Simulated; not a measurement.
Exchange energies: the exact (Fock) value of the Kohn-Sham orbitals and density-functional approximations, as 100 (|E| - |E exact|)/|E exact|, negative where the magnitude is too small. Species: Ac3+ [Rn]; Th4+ [Rn]. All-electron calculation, non-relativistic Kohn-Sham, exchange-only PBE, spin-polarised, spherical densities, point nucleus. Program: a radial shooting solver on a logarithmic mesh with Libxc functionals. Every spin shell is full or empty, so the densities are truly spherical. Functionals are evaluated on that one density, not self-consistently.

| functional | Ac3+ | Th4+ |
|---|---|---|
| exact (hartree) | -407.884 | -414.688 |
| LDA | -3.68 | -3.66 |
| B88 | +0.02 | +0.02 |
| PBEsol | -1.77 | -1.76 |
| RPBE | -0.27 | -0.27 |
| PW91 | 0.00 | 0.00 |
| OPTX | +1.96 | +1.97 |
| AM05 | -3.50 | -3.48 |
| B86b | -0.05 | -0.05 |
| G96 | +0.43 | +0.43 |
| TPSS | -0.50 | -0.50 |
| revTPSS | -0.94 | -0.94 |
| Tao-Mo | -0.87 | -0.87 |
| TASK | -1.78 | -1.77 |
| MVS | +0.02 | +0.02 |

Cost: two timed runs behind this took 0.27 s of wall time each, on one thread of Arm Neoverse V2. The hosts were shared, so the times are rough.
